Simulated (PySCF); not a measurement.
MBr for M along the halogens

HF with triple-zeta basis sets in PySCF, for the lowest determinant that a PBE0 search found; no spin–orbit coupling. De refers to high-spin ground-configuration atoms. A positive dipole means M(−)Br(+).

| M | basis | reference | state (unpaired electrons) | Re (Å) | ωe (cm⁻¹) | De (eV) | μ (D) |
| --- | --- | --- | --- | --- | --- | --- | --- |
| F | def2-TZVPP | RHF | singlet (closed shell) | 1.715 | 776 | 0.45 | 1.55 |
| Cl | x2c-TZVPPall | RHF | singlet (closed shell) | 2.127 | 485 | 0.72 | 0.57 |
| Br | def2-TZVPP | RHF | singlet (closed shell) | 2.277 | 354 | 0.67 | n/a |
| I | x2c-TZVPPall | RHF | singlet (closed shell) | 2.465 | 292 | 0.67 | -0.78 |
| At | x2c-TZVPPall | RHF | singlet (closed shell) | 2.557 | 259 | 0.65 | -1.60 |

The shortest bond is that of BrF (1.715 Å), the longest that of AtBr (2.557 Å).

The rows differ in basis set, which adds steps of its own.

Down a group the atoms grow and get heavier, so bonds lengthen and wavenumbers fall; this series shows no clear exception.

These are scalar-relativistic numbers at best; spin–orbit coupling would shift them, the dissociation energy most. Where the molecule has an RHF reference, its open-shell atoms are computed with UHF. Hartree–Fock leaves out correlation, which carries a large part of most bond energies and some tenths to 1 eV of ionisation energies.
